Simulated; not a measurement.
Reaction (formal exchange of groups at the Si–C bond): `OC(Cl)[SiH2]Cl` + `[AlH2][I]` → `[AlH2][SiH2]Cl` + `OC(Cl)I`

Program: an electronic-structure code. Geometries: PBE0-D4/def2-TZVP. ΔE: electronic, gas phase. CBS: MP2 limit from def2 TZ/QZ plus the TZ coupled-cluster correction, frozen cores. Functionals use def2-TZVPP. Elements past krypton have def2 core potentials. For I outer-core shells are correlated without core-valence functions, which leaves a few kJ/mol of doubt a bond. Each species was taken in one conformer, which may not be the lowest.

**Question.** Is it downhill or uphill in electronic energy at CCSD(T)/CBS, and by how much? (Estimate.)

**Answer.** The calculation gave: Uphill: ΔE = +2.05 eV.

**Question.** What do these levels give: BHLYP-D4, ωB97M-V, PBE-QIDH, r2SCANh, MP2/def2-TZVPP, HF/CBS(def2)? (Estimate.)

**Answer.** The calculation gave: BHLYP-D4 2.13, ωB97M-V 2.14, PBE-QIDH 2.10, r2SCANh 2.05, MP2/def2-TZVPP 2.14, HF/CBS(def2) 2.25 eV.

Largest T1 diagnostic among the species: 0.011.

From r2SCAN to r2SCAN0 (25 % exact exchange), in def2-TZVPP and without D4, ΔE moves by +0.09 eV. In def2-TZVPP, CCSD(T) changes the Hartree–Fock value by −0.21 eV (the triples alone add −0.04 eV) and MP2 changes it by −0.11 eV.

Wall times of runs on species here (4 to 9 atoms): PBE0-D4/def2-TZVPP single point (4 runs), 0.6 to 4.3 s each; PBE0-D4/def2-TZVP vibrational analysis (4 runs), 4.3 s to 2.3 min each. They ran on 2 to 4 threads of Arm Neoverse V1 or Arm Neoverse V2. The hosts were shared, and the program was a development build.
